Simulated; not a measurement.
The numbers below are computed, except where a source is named.
All-electron atom: Hs VIII in [Rn] 5f14 6d1.

Level of theory: Dirac Kohn-Sham, SOGGA, spin-unpolarised, spherical densities, point nucleus; open shells fill j = l - 1/2 first (a radial shooting solver on a logarithmic mesh with Libxc functionals).

Energy parts (eV):
part                       energy
total                 -1168558.00
kinetic                1632051.80
electron-nucleus      -3195542.74
Hartree                 412372.52
exchange-correlation    -17439.58

Orbitals (lengths in bohr, moments of r in powers of bohr):
| orbital | occ. | eigenvalue (eV) | <r^4> | small-component weight |
|---|---|---|---|---|
| 1s1/2 | 2 | -174531.4 | 7.722e-08 | 1.90e-01 |
| 2s1/2 | 2 | -34910.27 | 9.528e-06 | 4.63e-02 |
| 2p1/2 | 2 | -33784.49 | 5.142e-06 | 4.65e-02 |
| 2p3/2 | 4 | -24922.03 | 0.00001386 | 3.59e-02 |
| 3s1/2 | 2 | -9310.119 | 0.0003424 | 1.62e-02 |
| 3p1/2 | 2 | -8809.370 | 0.0002818 | 1.61e-02 |
| 3p3/2 | 4 | -6683.359 | 0.0005766 | 1.30e-02 |
| 3d3/2 | 4 | -5964.073 | 0.0003497 | 1.29e-02 |
| 3d5/2 | 6 | -5586.023 | 0.0004211 | 1.22e-02 |
| 4s1/2 | 2 | -2660.746 | 0.006505 | 6.23e-03 |
| 4p1/2 | 2 | -2427.355 | 0.006383 | 6.11e-03 |
| 4p3/2 | 4 | -1830.601 | 0.01187 | 4.91e-03 |
| 4d3/2 | 4 | -1484.893 | 0.01142 | 4.68e-03 |
| 4d5/2 | 6 | -1385.344 | 0.01330 | 4.43e-03 |
| 4f5/2 | 6 | -930.4065 | 0.01129 | 4.08e-03 |
| 4f7/2 | 8 | -901.5834 | 0.01213 | 3.97e-03 |
| 5s1/2 | 2 | -725.8708 | 0.09778 | 2.30e-03 |
| 5p1/2 | 2 | -625.7034 | 0.1095 | 2.18e-03 |
| 5p3/2 | 4 | -459.9760 | 0.2049 | 1.70e-03 |
| 5d3/2 | 4 | -319.1082 | 0.2843 | 1.46e-03 |
| 5d5/2 | 6 | -295.3061 | 0.3360 | 1.36e-03 |
| 5f5/2 | 6 | -132.5605 | 0.8746 | 9.24e-04 |
| 5f7/2 | 8 | -127.9968 | 0.9633 | 8.86e-04 |
| 6s1/2 | 2 | -191.9384 | 1.822 | 6.44e-04 |
| 6p1/2 | 2 | -157.9991 | 2.481 | 5.55e-04 |
| 6p3/2 | 4 | -124.9874 | 4.884 | 4.00e-04 |
| 6d3/2 | 1 | -84.8986 | 10.80 | 2.71e-04 |
| 6d5/2 | 0 | -81.4680 | 12.57 | 2.52e-04 |

The highest occupied level is 6d3/2 at -84.899 eV. For comparison, the ionisation energy in NIST's Atomic Spectra Database is 91.7 eV (semi-empirical). In exact Kohn-Sham theory the highest level is minus the ionisation energy, but local and semilocal functionals leave it too shallow, through self-interaction and a potential that decays too fast; potentials with the right tail come closer. Summed over all electrons, <r^2> = 35.68 bohr^2, which gives a Langevin (diamagnetic) susceptibility term of -28.3 x 10^-6 cm^3/mol.

Beside tabulated values, note that spin-unpolarised runs miss the spin-polarisation part of the exchange energy of open shells.

The run behind this took 0.22 s (wall time) on one thread (processor not recorded).
